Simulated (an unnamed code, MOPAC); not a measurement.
cubic cage (HSiO1.5)7(n-butylSiO1.5), neutral singlet in the gas phase. 

Cartesian coordinates (Å):
```xyz
40

Si     0.9154    -0.1072     0.2120
Si    -1.3482     2.1595     0.2652
Si    -3.6193    -0.0788     0.2748
Si    -1.3794    -2.3460     0.2091
Si     0.8463    -0.0675    -2.9762
Si    -1.3991     2.2022    -2.9199
Si    -3.6677    -0.0393    -2.9155
Si    -1.4286    -2.3097    -2.9749
O      0.0079     1.2512     0.5494
O     -0.0113    -1.4618     0.5096
O      1.3511    -0.0869    -1.3968
O     -2.7104     1.2708     0.6056
O     -1.3798     2.6521    -1.3217
O     -2.7294    -1.4483     0.5740
O     -4.1056    -0.0571    -1.3135
O     -1.4204    -2.8008    -1.3887
O     -0.0502     1.3000    -3.2710
O     -0.0665    -1.4177    -3.2997
O     -2.7689     1.3188    -3.2406
O     -2.7852    -1.3992    -3.2758
H     -1.3258     3.3559     1.1373
H     -4.8159    -0.0804     1.1460
H     -1.3703    -3.5623     1.0534
H      2.0315    -0.0653    -3.8636
H     -1.4014     3.4178    -3.7643
H     -4.8901    -0.0213    -3.7497
H     -1.4457    -3.5035    -3.8498
C      2.4177    -0.1348     1.2992
C      2.0794    -0.2310     2.7977
C      3.3038    -0.2862     3.7233
C      4.1623     0.9801     3.7135
H      3.0512    -0.9932     0.9840
H      3.0056     0.7812     1.0748
H      1.4427     0.6356     3.0844
H      1.4546    -1.1340     2.9668
H      2.9524    -0.4824     4.7595
H      3.9284    -1.1645     3.4450
H      5.0078     0.9021     4.4262
H      4.5969     1.1802     2.7123
H      3.5649     1.8715     3.9992
```
Charge 0, spin multiplicity 1.

All levels are single points at this geometry (PBE-D3(BJ)/def2-SVP); Pople sets use spherical d functions. Orbital energies aren't observables, and empty levels follow the basis.

```
level                           HOMO (eV)  LUMO (eV)  gap (eV)  dipole (D)  vertical IE, Delta-SCF (eV)
------------------------------  ---------  ---------  --------  ----------  ---------------------------
PBE-D3(BJ)/def2-SVP in unnamed      -7.09      -0.29      6.80        1.33                            –
PBE0-D3(BJ)/def2-SVP in unnamed     -8.71       0.53      9.24        1.29                            –
AM1 in MOPAC                       -10.48       0.91     11.39        0.64                            –
PM3 in MOPAC                        -7.68       2.18      9.86        0.20                            –
PM6 in MOPAC                       -10.22       0.01     10.22        1.30                            –
PM7 in MOPAC                       -10.48       0.13     10.61        1.19                            –
```

The unnamed code is a first-principles code.
